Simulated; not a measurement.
## Nudged elastic band run: Cl₂F₂H₂HfO

Input:

```yaml
crystal:
  periodic: [false, false, false]
  atoms:
    - { symbol: Hf, position_ang: [0.034186, -0.031401, 0.023951] }
    - { symbol: F, position_ang: [-0.068851, 0.357886, 1.907912] }
    - { symbol: Cl, position_ang: [2.168426, 0.318378, -0.990852] }
    - { symbol: F, position_ang: [-0.911622, 1.509492, -0.575262] }
    - { symbol: Cl, position_ang: [-1.323221, -1.721763, -1.019008] }
    - { symbol: O, position_ang: [0.933042, -1.900341, 1.122676] }
    - { symbol: H, position_ang: [0.992328, -2.796962, 0.818128] }
    - { symbol: H, position_ang: [1.069114, -1.871487, 2.062455] }
basis:
  gaussian: { orbitals: def2-SVP }
hamiltonian:
  xc: hf
neb:
  order_check: false
  images: 9
  f_tol: 0.05
  max_iterations: 60
  final_atoms:
    - { symbol: Hf, position_ang: [0.12407957, -0.4812005, -0.19564537] }
    - { symbol: F, position_ang: [0.99767725, 0.23038607, 1.96221335] }
    - { symbol: Cl, position_ang: [2.10943421, 0.49568071, -1.09779987] }
    - { symbol: F, position_ang: [-1.24197193, 0.7420474, 0.3458267] }
    - { symbol: Cl, position_ang: [-0.88816888, -1.57524948, -2.04927532] }
    - { symbol: O, position_ang: [0.41550718, -2.00420428, 1.00809302] }
    - { symbol: H, position_ang: [0.31877518, -2.94279315, 1.03299473] }
    - { symbol: H, position_ang: [1.05806943, -0.60086477, 2.34359277] }
  initial_path:
    images:
      - { positions_ang: [[0.034186, -0.031401, 0.023951], [-0.068851, 0.357886, 1.907912], [2.168426, 0.318378, -0.990852], [-0.911622, 1.509492, -0.575262], [-1.323221, -1.721763, -1.019008], [0.933042, -1.900341, 1.122676], [0.992328, -2.796962, 0.818128], [1.069114, -1.871487, 2.062455]] }
      - { positions_ang: [[0.02510146, -0.02419083, 0.02292513], [-0.05070463, 0.2790115, 1.99597421], [2.20532837, 0.26201757, -0.96341003], [-0.9221614, 1.5325899, -0.57990624], [-1.29770205, -1.78641155, -0.98319669], [0.99629037, -1.89581201, 1.04117102], [0.93136951, -2.77999579, 0.77927841], [1.00588037, -1.72340679, 2.03716418]] }
      - { positions_ang: [[0.01601692, -0.01698066, 0.02189926], [-0.03255826, 0.20013701, 2.08403643], [2.24223074, 0.20565714, -0.93596805], [-0.93270079, 1.55568781, -0.58455047], [-1.27218311, -1.8510601, -0.94738538], [1.05953874, -1.89128302, 0.95966604], [0.87041101, -2.76302959, 0.74042882], [0.94264675, -1.57532659, 2.01187336]] }
      - { positions_ang: [[0.00693238, -0.00977049, 0.02087338], [-0.01441189, 0.12126251, 2.17209864], [2.27913311, 0.14929671, -0.90852608], [-0.94324019, 1.57878571, -0.58919471], [-1.24666416, -1.91570865, -0.91157407], [1.12278711, -1.88675403, 0.87816105], [0.80945252, -2.74606338, 0.70157923], [0.87941312, -1.42724638, 1.98658254]] }
      - { positions_ang: [[-0.00215216, -0.00256031, 0.01984751], [0.00373448, 0.04238801, 2.26016086], [2.31603548, 0.09293627, -0.88108411], [-0.95377958, 1.60188361, -0.59383894], [-1.22114521, -1.9803572, -0.87576275], [1.18603548, -1.88222503, 0.79665607], [0.74849403, -2.72909717, 0.66272965], [0.81617949, -1.27916618, 1.96129172]] }
      - { positions_ang: [[-0.0112367, 0.00464986, 0.01882164], [0.02188085, -0.03648648, 2.34822307], [2.35293784, 0.03657584, -0.85364214], [-0.96431898, 1.62498151, -0.59848318], [-1.19562626, -2.04500575, -0.83995144], [1.24928385, -1.87769604, 0.71515109], [0.68753553, -2.71213096, 0.62388006], [0.75294587, -1.13108597, 1.9360009]] }
      - { positions_ang: [[0.01582655, -0.09252021, -0.02407176], [0.21704013, 0.01688803, 2.27102113], [2.30423712, 0.12839681, -0.90247368], [-1.01984957, 1.44839469, -0.4096212], [-1.13413479, -1.9510545, -1.08181622], [1.08252851, -1.90299769, 0.77373947], [0.61378346, -2.7582634, 0.70570299], [0.81397058, -1.02504173, 2.01751928]] }
      - { positions_ang: [[0.04288981, -0.18969028, -0.06696516], [0.41219941, 0.07026254, 2.19381918], [2.25553639, 0.22021779, -0.95130523], [-1.07538016, 1.27180787, -0.22075923], [-1.07264331, -1.85710324, -1.32368099], [0.91577318, -1.92829934, 0.83232786], [0.54003139, -2.80439584, 0.78752593], [0.87499529, -0.91899749, 2.09903765]] }
      - { positions_ang: [[0.06995306, -0.28686035, -0.10985857], [0.60735869, 0.12363705, 2.11661724], [2.20683566, 0.31203876, -1.00013678], [-1.13091075, 1.09522105, -0.03189725], [-1.01115183, -1.76315199, -1.56554577], [0.74901785, -1.95360098, 0.89091624], [0.46627932, -2.85052828, 0.86934886], [0.93602, -0.81295325, 2.18055602]] }
      - { positions_ang: [[0.09701632, -0.38403042, -0.15275197], [0.80251797, 0.17701156, 2.03941529], [2.15813493, 0.40385973, -1.04896833], [-1.18644134, 0.91863422, 0.15696473], [-0.94966036, -1.66920074, -1.80741054], [0.58226251, -1.97890263, 0.94950463], [0.39252725, -2.89666071, 0.9511718], [0.99704471, -0.70690901, 2.26207439]] }
      - { positions_ang: [[0.12407957, -0.4812005, -0.19564537], [0.99767725, 0.23038607, 1.96221335], [2.10943421, 0.49568071, -1.09779987], [-1.24197193, 0.7420474, 0.3458267], [-0.88816888, -1.57524948, -2.04927532], [0.41550718, -2.00420428, 1.00809302], [0.31877518, -2.94279315, 1.03299473], [1.05806943, -0.60086477, 2.34359277]] }
```

Run as:

```bash
$ dft run input.yaml --threads 2 --pin off --max-ram 3072MiB --backend cpu --events-out ev --progress --plain --runs-dir out
```

Output, in part (warnings, iteration lines, the closing report on the highest movable image, with atoms numbered from 0):

```
NEB end point (image 0): max|allowed force component| = 2.772e-2 eV/Å (the criterion of neb.relax_end_points is 1.000e-2)
NEB end point (image 10): max|allowed force component| = 1.274e-2 eV/Å (the criterion of neb.relax_end_points is 1.000e-2)
NEB iter   1: max|band force component| = 5.748e0 eV/Å  barrier→ = 4.9785 eV  barrier← = 3.9920 eV  Δτ_max = 0.2000 Å  (428 SCF iters)
NEB iter   2: max|band force component| = 4.359e0 eV/Å  barrier→ = 2.2516 eV  barrier← = 1.2651 eV  Δτ_max = 0.2000 Å  (354 SCF iters)
NEB iter   3: max|band force component| = 4.553e0 eV/Å  barrier→ = 1.4647 eV  barrier← = 0.4782 eV  Δτ_max = 0.1002 Å  (334 SCF iters)
NEB iter   4: max|band force component| = 1.858e0 eV/Å  barrier→ = 1.3530 eV  barrier← = 0.3665 eV  Δτ_max = 0.1983 Å  (333 SCF iters)
NEB iter   5: max|band force component| = 2.413e0 eV/Å  barrier→ = 1.3030 eV  barrier← = 0.3165 eV  Δτ_max = 0.0953 Å  (344 SCF iters)
NEB iter   6: max|band force component| = 1.092e0 eV/Å  barrier→ = 1.2774 eV  barrier← = 0.2909 eV  Δτ_max = 0.1950 Å  (340 SCF iters)
NEB iter   7: max|band force component| = 1.401e0 eV/Å  barrier→ = 1.2507 eV  barrier← = 0.2642 eV  Δτ_max = 0.0995 Å  (334 SCF iters)
NEB iter   8: max|band force component| = 1.155e0 eV/Å  barrier→ = 1.2199 eV  barrier← = 0.2334 eV  Δτ_max = 0.1001 Å  (341 SCF iters)
NEB iter   9: max|band force component| = 9.043e-1 eV/Å  barrier→ = 1.2392 eV  barrier← = 0.2527 eV  Δτ_max = 0.2000 Å  (337 SCF iters)
NEB iter  10: max|band force component| = 1.686e0 eV/Å  barrier→ = 1.4097 eV  barrier← = 0.4232 eV  Δτ_max = 0.0962 Å  (338 SCF iters)
NEB iter  11: max|band force component| = 5.772e-1 eV/Å  barrier→ = 1.3056 eV  barrier← = 0.3191 eV  Δτ_max = 0.1969 Å  (340 SCF iters)
NEB iter  12: max|band force component| = 1.246e0 eV/Å  barrier→ = 1.3326 eV  barrier← = 0.3461 eV  Δτ_max = 0.1003 Å  (336 SCF iters)
NEB iter  13: max|band force component| = 9.833e-1 eV/Å  barrier→ = 1.2092 eV  barrier← = 0.2227 eV  Δτ_max = 0.0576 Å  (340 SCF iters)
NEB iter  14: max|band force component| = 4.026e-1 eV/Å  barrier→ = 1.1919 eV  barrier← = 0.2054 eV  CI = image 7  Δτ_max = 0.1006 Å  (343 SCF iters)
NEB iter  15: max|band force component| = 6.593e-1 eV/Å  barrier→ = 1.2549 eV  barrier← = 0.2684 eV  CI = image 7  Δτ_max = 0.0502 Å  (341 SCF iters)
NEB iter  16: max|band force component| = 4.156e-1 eV/Å  barrier→ = 1.2666 eV  barrier← = 0.2801 eV  CI = image 7  Δτ_max = 0.0412 Å  (342 SCF iters)
NEB iter  17: max|band force component| = 3.002e-1 eV/Å  barrier→ = 1.2690 eV  barrier← = 0.2825 eV  CI = image 7  Δτ_max = 0.0272 Å  (345 SCF iters)
NEB iter  18: max|band force component| = 9.949e-2 eV/Å  barrier→ = 1.2658 eV  barrier← = 0.2793 eV  CI = image 7  Δτ_max = 0.0321 Å  (324 SCF iters)
NEB iter  19: max|band force component| = 1.681e-1 eV/Å  barrier→ = 1.2625 eV  barrier← = 0.2760 eV  CI = image 7  Δτ_max = 0.0161 Å  (322 SCF iters)
NEB iter  20: max|band force component| = 9.672e-2 eV/Å  barrier→ = 1.2609 eV  barrier← = 0.2744 eV  CI = image 7  Δτ_max = 0.0161 Å  (337 SCF iters)
NEB iter  21: max|band force component| = 8.171e-2 eV/Å  barrier→ = 1.2594 eV  barrier← = 0.2729 eV  CI = image 7  Δτ_max = 0.0321 Å  (316 SCF iters)
NEB iter  22: max|band force component| = 7.668e-2 eV/Å  barrier→ = 1.2565 eV  barrier← = 0.2700 eV  CI = image 7  Δτ_max = 0.0321 Å  (331 SCF iters)
NEB iter  23: max|band force component| = 6.061e-2 eV/Å  barrier→ = 1.2540 eV  barrier← = 0.2675 eV  CI = image 7  Δτ_max = 0.0321 Å  (331 SCF iters)
NEB iter  24: max|band force component| = 5.256e-2 eV/Å  barrier→ = 1.2519 eV  barrier← = 0.2654 eV  CI = image 7  Δτ_max = 0.0321 Å  (332 SCF iters)
NEB iter  25: max|band force component| = 5.556e-2 eV/Å  barrier→ = 1.2502 eV  barrier← = 0.2637 eV  CI = image 7  Δτ_max = 0.0599 Å  (333 SCF iters)
NEB iter  26: max|band force component| = 2.647e-2 eV/Å  barrier→ = 1.2487 eV  barrier← = 0.2622 eV  CI = image 7  Δτ_max = 0.0644 Å  (660 SCF iters)
NEB iter  27: max|band force component| = 2.547e-1 eV/Å  barrier→ = 1.2515 eV  barrier← = 0.2650 eV  CI = image 7  Δτ_max = 0.0322 Å  (38 SCF iters)
NEB iter  28: max|band force component| = 3.843e-1 eV/Å  barrier→ = 1.2498 eV  barrier← = 0.2633 eV  CI = image 7  Δτ_max = 0.0322 Å  (344 SCF iters)
NEB iter  29: max|band force component| = 1.951e-1 eV/Å  barrier→ = 1.2487 eV  barrier← = 0.2622 eV  CI = image 7  Δτ_max = 0.0192 Å  (334 SCF iters)
NEB iter  30: max|band force component| = 5.379e-2 eV/Å  barrier→ = 1.2484 eV  barrier← = 0.2619 eV  CI = image 7  Δτ_max = 0.0077 Å  (302 SCF iters)
NEB iter  31: max|band force component| = 2.681e-2 eV/Å  barrier→ = 1.2483 eV  barrier← = 0.2618 eV  CI = image 7  Δτ_max = 0.0000 Å  (627 SCF iters)
Total energy: -33774.73958459 eV, -1241.1987863928 hartree
Atom 0 at     0.185798    -0.312418    -0.126133 Å, force    -0.000456     0.001628     0.000780 eV/Å
Atom 1 at     0.923771     0.083717     1.908154 Å, force    -0.001268    -0.001173    -0.000673 eV/Å
Atom 2 at     2.087362     0.604419    -1.207727 Å, force    -0.000062    -0.001647     0.000830 eV/Å
Atom 3 at    -1.200680     0.957148     0.160491 Å, force     0.001334     0.000995    -0.000276 eV/Å
Atom 4 at    -0.817479    -1.703881    -1.780030 Å, force    -0.001809     0.000674     0.000289 eV/Å
Atom 5 at     0.488639    -1.912796     1.176432 Å, force     0.003624    -0.001501    -0.007247 eV/Å
Atom 6 at     0.390068    -2.846812     1.274834 Å, force     0.002581     0.000258     0.004574 eV/Å
Atom 7 at     0.835924    -1.005575     1.943980 Å, force    -0.003944     0.000766     0.001724 eV/Å
Dipole moment:     0.109914    -0.667508     0.526746 e Å
```

The run converged. The band force fell under the threshold earlier too, but the program's further tests of the path sent the band on. A vibrational analysis at the climbing image gives one clearly imaginary mode, 1118i cm⁻¹: a first-order saddle point. The orbitals stay closed-shell, which can raise the energy where a bond breaks towards radicals; this wasn't checked here.

Final band (atoms are numbered from 1 in the order of the input):

| image | path coordinate (Å) | energy (kJ/mol) | O6–H8 (Å) | F2–H8 (Å) |
| --- | --- | --- | --- | --- |
| 0 | 0.00 | 0.0 | 0.95 | 2.51 |
| 1 | 0.41 | 1.3 | 0.95 | 2.48 |
| 2 | 0.81 | 5.2 | 0.95 | 2.42 |
| 3 | 1.22 | 9.6 | 0.95 | 2.36 |
| 4 | 1.63 | 13.8 | 0.95 | 2.25 |
| 5 | 2.03 | 24.6 | 0.95 | 1.95 |
| 6 | 2.44 | 61.1 | 0.99 | 1.55 |
| 7 | 2.84 | 120.4 | 1.24 | 1.09 |
| 8 | 3.14 | 106.3 | 1.52 | 0.96 |
| 9 | 3.43 | 97.2 | 1.78 | 0.93 |
| 10 | 3.73 | 95.2 | 2.04 | 0.92 |

Run time: 7.8 min on 2 threads of Intel(R) Xeon(R) Platinum 8488C (Sapphire Rapids) (shared host), peak memory 0.3 GiB.
